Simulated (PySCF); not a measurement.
Field gradients from PBE0/pcSseg-1 densities (PySCF, non-relativistic) at GFN2-xTB geometries, isolated species, one conformer each; χzz is the principal value of largest magnitude, with Q(14N) = 0.02044 b. GFN2-xTB bond lengths can be off by several hundredths of an ångström, more for odd bonds, and the gradients follow them. The small basis limits the accuracy of the gradients.

Question: Rank these 14N sites by the size of the quadrupole coupling, smallest first.
A. The cyano nitrogen of `C#CC1=CC=C[Si@@H]1C#N`
B. N4 (nitrogen bridging silicon atoms) in `[CH:1]#[C:2][SiH2:3][N:4]([SiH2:5][SiH3:6])[SiH2:7][N:8]=[CH2:9]`
C. The nitrile nitrogen of `C#C[Si@@H]1[C@@H](C#N)C12C=C2`
D. The nitrile nitrogen of `C#CC#C/C([SiH3])=C/C#N`
E. The silicon-bound nitrogen of `N[SiH2][SiH2]C(F)(F)C1CC1`
F. N6 (nitrogen bridging silicon atoms) in `[CH3:1][N:2]([CH3:3])[Si@@H:4]([CH3:5])[N:6]([CH3:7])[SiH3:8]`

Answer: B (2.829 MHz), F (3.819 MHz), C (4.346 MHz), E (4.539 MHz), D (4.730 MHz), A (5.563 MHz).

All sites together:

| nucleus | site | Vzz (au) | η | χzz (MHz) |
| --- | --- | --- | --- | --- |
| 14N | the nitrile nitrogen of C#CC#C/C([SiH3])=C/C#N | -0.985 | 0.04 | -4.730 |
| 14N | the silicon-bound nitrogen of N[SiH2][SiH2]C(F)(F)C1CC1 | -0.945 | 0.28 | -4.539 |
| 14N | N6 (nitrogen bridging silicon atoms) in [CH3:1][N:2]([CH3:3])[Si@@H:4]([CH3:5])[N:6]([CH3:7])[SiH3:8] | -0.795 | 0.65 | -3.819 |
| 14N | the cyano nitrogen of C#CC1=CC=C[Si@@H]1C#N | -1.158 | 0.01 | -5.563 |
| 14N | the nitrile nitrogen of C#C[Si@@H]1[C@@H](C#N)C12C=C2 | -0.905 | 0.23 | -4.346 |
| 14N | N4 (nitrogen bridging silicon atoms) in [CH:1]#[C:2][SiH2:3][N:4]([SiH2:5][SiH3:6])[SiH2:7][N:8]=[CH2:9] | -0.589 | 0.17 | -2.829 |

Timing: 6 timed runs behind this (PBE0/pcSseg-1 NMR shielding; inputs of 14 to 24 atoms) needed 41 s to 1.9 min of wall time each (median 57 s), on one thread of Arm Neoverse N1 or Arm Neoverse V1. The hosts were shared with other jobs.
